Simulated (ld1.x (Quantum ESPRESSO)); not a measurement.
## Plane-wave convergence, TM potential for californium

Cf (Z = 98), norm-conserving Troullier–Martins (Kleinman–Bylander form), made with ld1.x (Quantum ESPRESSO) 7.5 (LDA (PZ), fully relativistic). Core [Xe] 4f14 5d10 5f9, reference 6s2 6p6 6d1 7s1 7p1. Waves: 6p (bound): rc 2.25 bohr; 6d (bound): rc 2.40 bohr; 6s (bound): rc 1.65 bohr. Local part: the s channel. Core correction: Bessel-smoothed model core, default radius (core density twice the valence density).

Open shells are filled in proportion to 2j + 1 (rel_dist='average').

Occupied shells without a wave of their own: 7p, 7s. They enter only through the test configuration that unscreens the potential, and ld1.x also counts them in the model core charge.

The pseudo-atom Hamiltonian at the reference potential is diagonalised in spherical Bessel functions j_l(qr) that vanish at 20 bohr, with q² up to the cutoff. All-electron valence levels (Ry): 6p1/2 -2.8935, 7p1/2 -0.1886, 6p3/2 -1.8902, 7p3/2 -0.1255, 6d3/2 -0.2677, 6d5/2 -0.2179, 6s -4.5254, 7s -0.4334.

**Question.** How do the lowest levels (Ry) of each channel move with the cutoff, and are there ghosts?

**Answer.**

```json
{"cutoff (Ry)": "8", "p1/2 #1": "-2.7387", "p1/2 #2": "-0.1677", "p1/2 #3": "0.0161", "p3/2 #1": "-1.8580", "p3/2 #2": "-0.1233", "p3/2 #3": "0.0281", "d3/2 #1": "-0.2398", "d5/2 #1": "-0.2018", "d5/2 #2": "0.0267", "s #1": "-3.9530", "s #2": "-0.3861", "s #3": "-0.0318", "f #1": "0.0749", "f #2": "0.1796", "Σ f·Δε (mRy)": "1669.9"}
{"cutoff (Ry)": "15", "p1/2 #1": "-2.9149", "p1/2 #2": "-1.0540", "p1/2 #3": "-0.1182", "p3/2 #1": "-1.8773", "p3/2 #2": "-0.1264", "p3/2 #3": "0.0270", "d3/2 #1": "-0.2643", "d5/2 #1": "-0.2146", "d5/2 #2": "0.0255", "s #1": "-4.2897", "s #2": "-0.4130", "s #3": "-0.0356", "f #1": "0.0748", "f #2": "0.1791", "Σ f·Δε (mRy)": "624.3"}
{"cutoff (Ry)": "21", "p1/2 #1": "-16.0821", "p1/2 #2": "-2.8858", "p1/2 #3": "-0.1805", "p3/2 #1": "-1.8861", "p3/2 #2": "-0.1268", "p3/2 #3": "0.0269", "d3/2 #1": "-0.2645", "d5/2 #1": "-0.2148", "d5/2 #2": "0.0255", "s #1": "-4.4673", "s #2": "-0.4401", "s #3": "-0.0396", "f #1": "0.0748", "f #2": "0.1790", "Σ f·Δε (mRy)": "156.3"}
{"cutoff (Ry)": "35", "p1/2 #1": "-60.8568", "p1/2 #2": "-2.8930", "p1/2 #3": "-0.1897", "p3/2 #1": "-1.8887", "p3/2 #2": "-0.1271", "p3/2 #3": "0.0268", "d3/2 #1": "-0.2647", "d5/2 #1": "-0.2149", "d5/2 #2": "0.0255", "s #1": "-4.4923", "s #2": "-0.4478", "s #3": "-0.0408", "f #1": "0.0748", "f #2": "0.1789", "Σ f·Δε (mRy)": "70.7"}
{"cutoff (Ry)": "50", "p1/2 #1": "-64.9048", "p1/2 #2": "-2.8931", "p1/2 #3": "-0.1900", "p3/2 #1": "-1.8890", "p3/2 #2": "-0.1271", "p3/2 #3": "0.0268", "d3/2 #1": "-0.2647", "d5/2 #1": "-0.2149", "d5/2 #2": "0.0255", "s #1": "-4.5182", "s #2": "-0.4496", "s #3": "-0.0411", "f #1": "0.0748", "f #2": "0.1789", "Σ f·Δε (mRy)": "15.5"}
{"cutoff (Ry)": "70", "p1/2 #1": "-68.5952", "p1/2 #2": "-2.8931", "p1/2 #3": "-0.1901", "p3/2 #1": "-1.8890", "p3/2 #2": "-0.1271", "p3/2 #3": "0.0268", "d3/2 #1": "-0.2647", "d5/2 #1": "-0.2149", "d5/2 #2": "0.0255", "s #1": "-4.5237", "s #2": "-0.4507", "s #3": "-0.0413", "f #1": "0.0748", "f #2": "0.1789", "Σ f·Δε (mRy)": "3.4"}
{"cutoff (Ry)": "90", "p1/2 #1": "-69.9545", "p1/2 #2": "-2.8931", "p1/2 #3": "-0.1902", "p3/2 #1": "-1.8890", "p3/2 #2": "-0.1271", "p3/2 #3": "0.0268", "d3/2 #1": "-0.2647", "d5/2 #1": "-0.2149", "d5/2 #2": "0.0255", "s #1": "-4.5245", "s #2": "-0.4508", "s #3": "-0.0413", "f #1": "0.0748", "f #2": "0.1789", "Σ f·Δε (mRy)": "1.6"}
{"cutoff (Ry)": "120", "p1/2 #1": "-70.1283", "p1/2 #2": "-2.8931", "p1/2 #3": "-0.1902", "p3/2 #1": "-1.8890", "p3/2 #2": "-0.1271", "p3/2 #3": "0.0268", "d3/2 #1": "-0.2647", "d5/2 #1": "-0.2149", "d5/2 #2": "0.0255", "s #1": "-4.5252", "s #2": "-0.4509", "s #3": "-0.0413", "f #1": "0.0748", "f #2": "0.1789", "Σ f·Δε (mRy)": "0.2"}
{"cutoff (Ry)": "400", "p1/2 #1": "-70.1912", "p1/2 #2": "-2.8931", "p1/2 #3": "-0.1902", "p3/2 #1": "-1.8890", "p3/2 #2": "-0.1271", "p3/2 #3": "0.0268", "d3/2 #1": "-0.2647", "d5/2 #1": "-0.2149", "d5/2 #2": "0.0255", "s #1": "-4.5253", "s #2": "-0.4509", "s #3": "-0.0413", "f #1": "0.0748", "f #2": "0.1789", "Σ f·Δε (mRy)": "0.0"}
```

Result: ghost state, extra bound levels that the all-electron valence spectrum of the same l lacks: p1/2 at -955.0 eV (a true bound ghost makes a file unfit for plane-wave use); 10 mRy is reached at 55 Ry and 1 mRy at 100 Ry.

Note: ghost state, extra bound levels that the all-electron valence spectrum of the same l lacks: p1/2 at -955.0 eV. A true bound ghost makes a file unfit for plane-wave use. The potential misses its own reference levels by up to 0.3 eV. ld1.x takes every shell without a wave as core, so the model core holds the 7p, 7s electrons as well and exchange and correlation see them twice. This cancels in the reference configuration, but the file is broken for other ones, and its errors say nothing about a proper core correction. Its largest configuration-test error is -1718 meV.

The calculation behind this took 2.2 s of wall time on one thread (processor not recorded).
